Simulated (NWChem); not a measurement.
# CH8AlN; SMILES of its parts N.[AlH2][CH3]

```xyz
11

Al    -0.7072     0.1313     0.0000
H     -1.5051    -0.1598     1.3678
H     -1.5051    -0.1598    -1.3678
C      0.6351     1.5975     0.0000
H      1.2862     1.5869     0.8856
H      0.1374     2.5773     0.0000
H      1.2862     1.5869    -0.8856
N      0.5063    -1.5805     0.0000
H      1.1065    -1.6196    -0.8242
H     -0.0729    -2.4205     0.0000
H      1.1065    -1.6196     0.8242
```
Atoms are numbered in this order, from 1.

Results from NWChem. All runs use the structure optimised with B3LYP/6-31G* (spherical d). Total energies of different functionals are on different scales.

```csv
level,energy (Ha),highest occupied level (eV),orbital gap (eV),dipole (D)
B3LYP/def2-TZVP,-340.2046,-6.91,6.33,5.26
PBE/def2-TZVP,-339.8903,-5.85,4.81,5.21
TPSSh/def2-TZVP,-340.1973,-6.48,5.99,5.27
CAM-B3LYP/def2-TZVP,-340.1237,-8.51,9.05,5.29
revPBE/def2-TZVP,-340.0827,-5.81,4.83,5.22
PBE0/def2-TZVP,-339.9326,-7.12,6.90,5.26
LRC-wPBEh/def2-TZVP,-339.9611,(withheld),(withheld),5.28
"LC-wPBE (HJS exchange hole, range parameter 0.4 per bohr)/def2-TZVP",-340.0127,-9.92,11.77,5.34
```

What belongs in the gaps?


- LRC-wPBEh/def2-TZVP, highest occupied level (eV): -8.99
- LRC-wPBEh/def2-TZVP, orbital gap (eV): 10.37
